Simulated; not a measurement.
Ideal-gas functions of `F[CH2][SnH2][Br]` at 500 K and 1 bar, from a frequency run at PBE0-D4/def2-TZVP.

Molar mass 233.66 g/mol, point group C1 (symmetry number 1), electronic degeneracy 1, moments of inertia 146.918, 442.584, 558.83 u Å². Harmonic wavenumbers (cm⁻¹, unscaled): 22, 106, 197, 256, 373, 494, 571, 585, 690, 754, 1072, 1251, 1278, 1466, 1948, 1970, 3056, 3125.

Use S(trans) = R[1.5 ln M + 2.5 ln T − 1.1517]; rotational temperatures θ = 24.2544 K / I; S(rot) = R[ln(√π/σ · √(T³/θAθBθC)) + 1.5]; for each mode x = 1.438777 ν̃/T, S = R[x/(eˣ − 1) − ln(1 − e⁻ˣ)] and H = RT x/(eˣ − 1); 1 cm⁻¹ = 0.0119627 kJ/mol; R = 8.31446 J/(mol·K).

By hand: the entropy, in J/(mol·K).

Translation 187.6. Rotation: θ = 0.1651, 0.0548, 0.0434 K, giving 127.3. Vibration, mode by mode: 31.26, 18.22, 13.14, 11.04, 8.11, 6.06, 5.06, 4.90, 3.86, 3.33, 1.62, 1.07, 1.01, 0.65, 0.20, 0.19, 0.01, 0.01, in all 109.8. Electronic 0.0. Sum 424.7 J/(mol·K).

By hand: H − E and G − E in kJ/mol, counted from the electronic energy.

Zero-point energy ½ × 19214 × 0.0119627 = 114.9; thermal vibration 25.3; translation, rotation and pV give 4 RT = 16.6. H − E = 156.8 kJ/mol, and G − E = 156.8 − 500 × 424.7/1000 = -55.5 kJ/mol.

Vibration gives 26 % of the entropy, 49.5 J/(mol·K) of it from the modes under 150 cm⁻¹: soft modes count most, and the harmonic formula is weakest for them. The sum counts one conformer and one mirror image; others add a mixing term.

Wall-clock times of runs on this molecule (8 atoms): PBE0-D4/def2-TZVP relaxation, 25 s; PBE0-D4/def2-TZVP vibrational analysis, 2.2 min. They ran on 4 threads (processor not recorded). The program was a development build.
